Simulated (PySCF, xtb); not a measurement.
Al(H)2(Me)(MeCN) (C3H8AlN), SMILES CC#N.[CH3][AlH2] (of its parts, which are bonded in the computed structure), neutral, multiplicity 1.

Harmonic wavenumbers (cm⁻¹) from GFN2-xTB (xtb) at its own minimum, in rising order: 30, 41, 59, 74, 118, 288, 294, 369, 383, 388, 448, 599, 602, 714, 778, 983, 988, 1013, 1324, 1355, 1393, 1395, 1471, 1471, 1642, 1665, 2372, 2898, 2900, 2916, 3013, 3013, 3016.

Question: What does PBE-D3(BJ)/def2-SVP (PySCF) give at its own minimum? (The exact figures need the calculation; the answer reports its results.)

Answer: 3, 60, 86, 122, 186, 300, 368, 386, 395, 513, 554, 608, 714, 716, 743, 967, 991, 992, 1154, 1329, 1379, 1379, 1383, 1383, 1795, 1809, 2338, 2954, 2985, 3045, 3054, 3085, 3085. Paired by order, the mean absolute difference is 58 cm⁻¹ and the zero-point energies are 57.2 and 58.4 kcal/mol.
